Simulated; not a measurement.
Results of a calculation; reference values are marked as such.
Coulomb parameter of the 6d shell of neutral dubnium in the model configuration [Rn] 5f14 6d4 7s1, as a second difference U = [E(n + 0.25) + E(n - 0.25) - 2 E(n)] / (0.25)^2 with all orbitals relaxed. "Bare": the charge of the atom changes with n. "Screened": the 7s shell takes up the change at fixed total charge, which measures U(6d,6d) + U(7s,7s) - 2 U(6d,7s). Level of theory: scalar-relativistic Kohn-Sham, BLYP, spin-unpolarised, spherical densities, point nucleus (a radial shooting solver on a logarithmic mesh with Libxc functionals).

start: configuration [Rn] 5f14 6d4 7s1; E - E(n) (eV) 0.000
bare +0.25: configuration [Rn] 5f14 6d4.25 7s1; E - E(n) (eV) -0.415
bare -0.25: configuration [Rn] 5f14 6d3.75 7s1; E - E(n) (eV) 0.801
screened +0.25: configuration [Rn] 5f14 6d4.25 7s0.75; E - E(n) (eV) 0.925
screened -0.25: configuration [Rn] 5f14 6d3.75 7s1.25; E - E(n) (eV) -0.915

U(bare) = 6.174 eV, U(screened by 7s) = 0.150 eV, against the Slater integral F0(6d,6d) = 9.376 eV with frozen orbitals. The step up makes a negative ion, whose loosely bound charge lowers the bare value.

Cost: 5 timed runs behind this took 0.25 to 0.26 s of wall time each (median 0.25 s), on one thread (processor not recorded).
